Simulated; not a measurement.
Start from `C[C](=O)[GaH][SiH3]` and change one atom or group to get `CBC(C)=O`.

PBE0-D4/def2-TZVP geometries, multiplicity 1. Each molecule was computed in one conformer, which needn't be the lowest.

Scalar relativity is left out up to krypton.

```tsv
property	`C[C](=O)[GaH][SiH3]`
LUMO energy (B3LYP/def2-TZVPP) / eV	-1.90
LUMO energy (ωB97M-V/def2-TZVPP) / eV	0.04
HOMO–LUMO gap (ωB97M-V/def2-TZVPP) / eV	8.78
LUMO energy (PBE0/def2-TZVPP) / eV	-1.67
HOMO–LUMO gap (PBE/def2-TZVPP) / eV	2.97
size of the dipole moment (ωB97M-V/def2-TZVPP) / D	2.62
```

Problem. Give the same properties after the change, and the shifts. (An estimate is asked.)

Solution. Computed: 
```json
{"property": "LUMO energy (B3LYP/def2-TZVPP) / eV", "`CBC(C)=O`": "-1.12", "shift": "0.78"}
{"property": "LUMO energy (ωB97M-V/def2-TZVPP) / eV", "`CBC(C)=O`": "1.03", "shift": "0.99"}
{"property": "HOMO–LUMO gap (ωB97M-V/def2-TZVPP) / eV", "`CBC(C)=O`": "10.38", "shift": "1.60"}
{"property": "LUMO energy (PBE0/def2-TZVPP) / eV", "`CBC(C)=O`": "-0.89", "shift": "0.78"}
{"property": "HOMO–LUMO gap (PBE/def2-TZVPP) / eV", "`CBC(C)=O`": "3.72", "shift": "0.75"}
{"property": "size of the dipole moment (ωB97M-V/def2-TZVPP) / D", "`CBC(C)=O`": "2.84", "shift": "0.22"}
```

With PBE0 the HOMO falls by 0.44 eV and the LUMO rises by 0.78 eV, so the gap widens by about 1.22 eV. PBE moves the HOMO by -0.22 eV and ωB97M-V by -0.61 eV. Dipoles are sizes alone; their direction can turn.

Positive LUMOs are unbound, so they and the gaps depend on the basis.

B3LYP here is the variant with VWN-RPA as its local correlation; programs differ in this.

Wall-clock times of runs on species here (12 atoms): PBE0-D4/def2-TZVPP single point (2 runs), 3.9 to 4.4 s each; B97M-V/def2-TZVPP single point, 13 s; wB97M-V/def2-TZVPP single point (2 runs), 16 to 17 s each; PBE0-D4/def2-TZVP relaxation (2 runs), 77 s to 2.1 min each; PBE0-D4/def2-TZVP vibrational analysis, 4 min. They ran on 4 threads of Arm Neoverse N1 or Arm Neoverse V2. The hosts were shared with other jobs. The program was a development build.
